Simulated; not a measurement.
Calculated with an electronic-structure code (gas phase, PBE0-D4/def2-TZVP geometries, no zero-point term in ΔE). CBS: MP2 limit from def2 TZ/QZ plus the TZ coupled-cluster correction, frozen cores. Functionals use def2-TZVPP. Scalar relativity is left out up to krypton. Each species was taken in one conformer, which may not be the lowest.

Consider the redistribution: `C[SiH2][BH][ZnH]` + `B[SiH2]O` → `O[SiH2][BH][ZnH]` + `B[SiH2]C`.

| species | PBE energy (Eh) |
| --- | --- |
| `C[SiH2][BH][ZnH]` | -2135.49839 |
| `B[SiH2]O` | -392.33216 |
| `O[SiH2][BH][ZnH]` | -2171.44908 |
| `B[SiH2]C` | -356.38403 |

(1) Work out ΔE.

Largest T1 diagnostic among the species: 0.014.

Answers

(1) ΔE = (-2171.44908) + (-356.38403) − (-2135.49839) − (-392.33216) = -0.00256 Eh = -6.7 kJ/mol. CCSD(T)/CBS gives -8.1 kJ/mol.

Wall times of runs on species here: PBE0-D4/def2-TZVP vibrational analysis (2 runs), 49 to 82 s each. They ran on 2 threads of Arm Neoverse V2. Shared hosts; development build.
